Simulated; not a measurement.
One start relaxed at several levels (unnamed code in def2-TZVP; the program runs unrestricted): CrO, multiplicity 7.

```xyz
2

Cr    -0.0095     0.0213    -0.9123
O      0.0095    -0.0213     0.9123
```
Charge 0, spin multiplicity 7.

Bonds are judged by distance (1.2 times the sum of covalent radii, 1.32 for bridging hydrogen, 1.5 where pieces are held stiffly; atoms across a flat four-ring of two O, N, S or halogen bridges, and doubly bridged s-block atoms, are not joined).

The multiplicity alone is fixed; the levels may sit in different spatial states. CCSD(T) was run as well and is left out as doubtful (T1 = 0.069).

```tsv
level	first stationary point	lowering from it (kcal/mol)	final structure	point group	Cr–O bonds (Å)	lowest mode (cm⁻¹)	rough cost (core-s, shared machine)
PBE	minimum	0.0	same bonds	C∞v	1.889	605	20
r2SCAN	minimum	0.0	same bonds	C∞v	1.880	625	30
B3LYP (VWN5)	minimum	0.0	same bonds	C∞v	1.898	603	20
PBE0	minimum	0.0	same bonds	C∞v	?	?	20
```

**Question.** Estimate the withheld PBE0 entries.

**Answer.** 
- PBE0, Cr–O bonds (Å): 1.887
- PBE0, lowest mode (cm⁻¹): 613

PBE: At this level the state lies 47.5 kcal/mol above the end found at multiplicity 5.
PBE, PBE0: At the end point <S²> = 12.02.
r2SCAN: At this level the state lies 36.0 kcal/mol above the end found at multiplicity 5, a state with doubts of its own.
r2SCAN: At the end point <S²> = 12.03.
B3LYP (VWN5): At this level the state lies 33.1 kcal/mol above the end found at multiplicity 5, a state with doubts of its own.
B3LYP (VWN5): At the end point <S²> = 12.01.
PBE0: At this level the state lies 29.2 kcal/mol above the end found at multiplicity 5, a state with doubts of its own.
